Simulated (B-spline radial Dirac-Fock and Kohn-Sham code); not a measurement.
**Compton profile of Md⁷⁴⁺**

System: the Md⁷⁴⁺ ion in the configuration [Ar] 3d9.

The run's input, task.json:

```json
{"items": [{
  "Z": 101,
  "q": 74,
  "cfg": [[1, 0, 2], [2, 0, 2], [2, 1, 6], [3, 0, 2], [3, 1, 6], [3, 2, 9]],
  "A": 258,
  "rrms": 5.8921,
  "do": ["scatter"],
  "s": [0.0, 0.05, 0.1, 0.15, 0.2, 0.25, 0.3, 0.35, 0.4, 0.45, 0.5, 0.6, 0.7, 0.8, 0.9, 1.0, 1.1, 1.2, 1.4, 1.6, 1.8, 2.0, 2.5, 3.0, 3.5, 4.0, 5.0, 6.0],
  "pz": [0, 0.1, 0.14, 0.21, 0.3, 0.43, 0.63, 0.91, 1.3, 1.9, 2.7, 3.9, 5.7, 8.2, 12.0, 17.0, 25.0, 36.0, 52.0, 75.0, 110.0],
  "hv_scatter": [8047.8, 10000, 17479.3, 20000, 50000, 100000, 200000, 500000]
}]}
```

Run with: `python xray_run.py task.json out`

Calculated with an atomic code on a B-spline grid, using the impulse approximation on Dirac-Fock densities. pz is in atomic units of momentum; subshell profiles are per electron, for a selection of subshells; open shells are spread over both j values by their weights.

```csv
pz,J total,J 1s1/2,J 2p1/2,J 3p3/2,J 3d5/2
0,0.6071,0.00635,0.0109,0.0321,0.0214
1.3,0.6050,0.00635,0.0109,0.0321,0.0214
1.9,0.6026,0.00635,0.0109,0.0321,0.0214
2.7,0.5980,0.00634,0.0109,0.0320,0.0214
3.9,0.5879,0.00633,0.0109,0.0318,0.0214
5.7,0.5658,0.00631,0.0109,0.0307,0.0214
8.2,0.5219,0.00626,0.0108,0.0276,0.0211
12,0.4341,0.00617,0.0107,0.0193,0.0198
17,0.3124,0.00599,0.0103,0.00862,0.0156
25,0.1731,0.00560,0.00897,0.00201,0.00769
36,0.08220,0.00493,0.00645,0.00154,0.00207
52,0.03340,0.00387,0.00333,0.000861,0.000286
75,0.01275,0.00255,0.00117,0.000214,2.36e-05
110,0.004589,0.00128,0.000281,2.93e-05,1.20e-06
```

J(0) = 0.6071. The 3p3/2 subshell gives the largest part, 21 %.

Mean momentum ⟨p⟩ by subshell (a.u.): 1s1/2 135, 2s1/2 48.1, 2p1/2 61.7, 2p3/2 46.4, 3s1/2 24.1, 3p1/2 28.4, 3p3/2 24.0, 3d3/2 28.6, 3d5/2 27.4.
